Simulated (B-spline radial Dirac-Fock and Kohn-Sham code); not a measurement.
**Ds¹⁴⁺: N6-O45O45 lines in intermediate coupling**

System: darmstadtium as Ds¹⁴⁺ in the configuration [Rn] 5f10 (tabulated as the ground configuration, which this calculation does not bear out).

Level of theory: multi-electron Dirac-Fock with separately optimised hole states, Breit and Lamb-shift corrections added in first order; an atomic code on a B-spline grid. The two-hole levels come from diagonalising the Coulomb interaction among the jj configurations; intensities are independent-particle Coulomb rates. Kinetic energies are from the vacuum level. The model has no electron correlation. Open outer shells are spectators and are not coupled to the holes.

```csv
kinetic energy (eV),J,leading jj holes (weight),leading LS term (weight),intensity (%)
97.98,0,O4O4 (0.99),³P0 (0.51),0.0
105.4,2,O4O4 (1.00),³F2 (0.62),21.0
130.6,4,O4O5 (1.00),¹G4 (0.85),49.2
131.1,1,O4O5 (1.00),³P1 (1.00),1.1
132.4,2,O4O5 (1.00),³P2 (0.51),4.1
135.2,3,O4O5 (1.00),³F3 (1.00),10.1
154.1,0,O5O5 (0.99),¹S0 (0.51),0.0
160.2,2,O5O5 (1.00),¹D2 (0.49),8.6
162.8,4,O5O5 (1.00),³F4 (0.85),5.8
```

The strongest line, by its leading LS label ¹G4, lies at 130.6 eV. The mean weight of the leading component is 1.00 in jj and 0.70 in LS coupling, so jj labels describe these levels better.
